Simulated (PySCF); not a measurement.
Compound: C5H10F2.
Numbering: `[CH3:1][CH2:2][C@@:3]([CH3:4])([F:5])[CH2:6][F:7]` (hydrogens: H8, H9, H10 on C1; H11, H12 on C2; H13, H14, H15 on C4; H16, H17 on C6)

Cartesian coordinates in Å at the GFN2-xTB, normal-mode sample at 600 K level; atoms count from 1:
```
atom  x, y, z in Å
C1     2.079   -0.222    0.224
C2     0.739   -0.960   -0.165
C3    -0.274    0.120   -0.374
C4    -0.359    1.024    0.864
F5    -0.071    1.065   -1.481
C6    -1.823   -0.279   -0.680
F7    -2.472   -0.943    0.313
H8     2.313    0.555   -0.479
H9     2.943   -0.868    0.308
H10    1.954    0.334    1.209
H11    0.380   -1.734    0.581
H12    1.086   -1.649   -1.005
H13   -1.124    1.725    0.601
H14   -0.609    0.434    1.748
H15    0.516    1.456    1.124
H16   -1.786   -0.971   -1.559
H17   -2.419    0.602   -1.116
```

Computed, not measured: PySCF, TDDFT PBE0/def2-SVPD, vertical, gas phase, core orbitals frozen in the response. This is a thermally displaced structure (GFN2-xTB, normal-mode sample at 600 K), isolated molecule.

Transition dipole moments from the ground state, in atomic units and in the frame of the coordinates above (overall signs are arbitrary), for the states with f of 0.002 or more among the lowest 5:

```json
{"state": "S1", "E (hartree)": "0.2979", "μx": "0.193", "μy": "0.030", "μz": "0.071"}
{"state": "S2", "E (hartree)": "0.3034", "μx": "0.079", "μy": "0.247", "μz": "0.307"}
{"state": "S3", "E (hartree)": "0.3227", "μx": "0.193", "μy": "0.100", "μz": "0.209"}
{"state": "S4", "E (hartree)": "0.3285", "μx": "0.011", "μy": "0.105", "μz": "0.019"}
{"state": "S5", "E (hartree)": "0.3293", "μx": "-0.169", "μy": "0.094", "μz": "-0.138"}
```

(1) Work out the oscillator strengths.

(2) Which bond between heavy atoms lies closest to the direction of the S2 transition dipole?

(3) What angle do the transition dipoles of S2 and S5 make?

(4) What peak molar absorption coefficient would the strongest computed level give as a lone Gaussian band 0.3 eV wide at half height?

Answers

(1) f = (2/3) ΔE |μ|² with ΔE in hartree (27.2114 eV).

```csv
state,|μ|² (au),|μ| (D),f
S1,0.043,0.53,0.009
S2,0.162,1.02,0.033
S3,0.091,0.77,0.020
S4,0.011,0.27,0.003
S5,0.056,0.60,0.012
```

(2) C3–C4, at 15° from it; next C1–C2 at 50°.

(3) |cos θ| = |μa·μb| / (|μa| |μb|) = 0.34, so θ ≈ 70° (taken between 0 and 90°, since the signs are arbitrary).

(4) ε(max) = 2.175×10⁸ f / FWHM, with the width in cm⁻¹. S2: 2.175×10⁸ × 0.0327 / 2420 ≈ 2900 L mol⁻¹ cm⁻¹.

Without π bonds the low states may be Rydberg-like; a valence basis with one diffuse set may place them up to an eV too high.

The TDDFT PBE0/def2-SVPD run behind this (17 atoms in its input) took 2.4 min of wall time on one thread of Intel Xeon at 2.5 GHz, with a peak memory of 0.86 GiB. The host was shared with other jobs, which can slow a run.
